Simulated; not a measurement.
All-electron atom: Cf44+ in [Kr] 4d10 4f8 (the NIST ground configuration).

Method: scalar-relativistic Kohn-Sham, PBEsol, spin-polarised, spherical densities, finite nucleus; open shells are filled with parallel spins first (spin-orbit coupling, left out, can overturn this in heavy ions); Fermi nuclear charge, rms radius 5.84 fm (estimated from 0.836 A^(1/3) + 0.57 fm); computed with a radial shooting solver on a logarithmic mesh with Libxc functionals.

Energy parts (hartree):
| part | energy |
|---|---|
| total | -31745.2646 |
| kinetic | 38587.1872 |
| electron-nucleus | -77684.6508 |
| Hartree | 7800.4309 |
| exchange-correlation | -448.2320 |

Orbitals (lengths in bohr, moments of r in powers of bohr):
orbital  occ.  eigenvalue (hartree)  <1/r>       <r^4>
1s down     1             -5044.662  138.0   1.390e-07
1s up       1             -5044.662  138.0   1.390e-07
2s up       1             -1020.731  32.58  0.00001840
2s down     1             -1020.714  32.58  0.00001840
2p up       3             -840.8667  26.21  0.00001792
2p down     3             -840.8502  26.21  0.00001791
3s up       1             -311.3648  11.97   0.0006377
3s down     1             -311.0039  11.99   0.0006358
3p up       3             -262.0186  10.21   0.0007939
3p down     3             -261.6275  10.22   0.0007912
3d up       5             -223.4983  9.394   0.0006131
3d down     5             -223.1908  9.405   0.0006100
4s up       1             -126.1110  5.434     0.01102
4s down     1             -125.6009  5.423     0.01107
4p up       3             -109.2450  4.754     0.01491
4p down     3             -108.7782  4.743     0.01499
4d up       5             -94.24203  4.356     0.01663
4d down     5             -93.77809  4.345     0.01676
4f up       7             -79.82538  4.069     0.01369
4f down     1             -79.27427  4.060     0.01389

The highest occupied level is 4f down at -2157.2 eV. Spin moment in Bohr magnetons: 6. For comparison, the ionisation energy in NIST's Atomic Spectra Database is 2130 eV (theoretical). In exact Kohn-Sham theory the highest level is minus the ionisation energy, but local and semilocal functionals leave it too shallow, through self-interaction and a potential that decays too fast; potentials with the right tail come closer. Summed over all electrons, <r^2> = 2.984 bohr^2, which gives a Langevin (diamagnetic) susceptibility term of -2.36 x 10^-6 cm^3/mol. The spin density at the nucleus is -182.0 e/bohr^3 (1s 0.3, 2s -46.2, 3s -363.3, 4s 227.3). The density falls to 0.001 e/bohr^3 at r = 0.92 bohr.

Timing: the calculation behind this took 0.2 s of wall time on one thread (processor not recorded).
